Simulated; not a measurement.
Family: 14-atom H-ended SiSn nanodots. All species are isolated molecules in the gas phase. Each species was relaxed from one start; no search for lower structures was made at this level. In the def2 sets, heavy atoms carry core potentials. All members: neutral, multiplicity 1. Level: PBE0-D3(BJ)/def2-SVP // PBE-D3(BJ)/def2-SVP.  The sites of the replaced atoms aren't shown; other arrangements give other values. The removal energy is E(N − 1 electrons) − E(N electrons) at the parent's geometry; ε(HOMO) is measured against the vacuum level.

| species | −ε(HOMO) (eV) | vertical ionisation energy (Delta-SCF) (eV) |
|---|---|---|
| Si8Sn6H20 nanodot, form with Sn on one chosen set of sites | 7.01 | 8.08 |
| Si11Sn3H20 nanodot, form with Sn on one chosen set of sites | 7.12 | withheld |
| Si10Sn4H20 nanodot, form with Sn on one chosen set of sites | 7.13 | 8.23 |
| Si12Sn2H20 nanodot, form with Sn on one chosen set of sites | 7.19 | 8.32 |
| Si13Sn1H20 nanodot, form with Sn on one chosen set of sites | 7.24 | 8.39 |
| Si14H20 nanodot | 7.34 | 8.49 |

Question: Fit vertical ionisation energy (Delta-SCF) = a + b·x to the 5 complete rows by least squares, with x = −ε(HOMO) in eV. Give a, b and the rms residual, and predict the withheld value.

Answer: Means of the 5 rows: x̄ = 7.182, ȳ = 8.302 eV. Σ(x − x̄)² = 0.06068 and Σ(x − x̄)(y − ȳ) = 0.07688, so b = 1.267 and a = ȳ − b·x̄ = -0.798 eV. The rms residual is 0.010 eV. At x = 7.12 the line gives 8.22 eV. The run for Si11Sn3H20 nanodot, form with Sn on one chosen set of sites gave 8.24 eV, so the line is off by 0.02 eV, within twice the rms residual.

Codes: unnamed code.
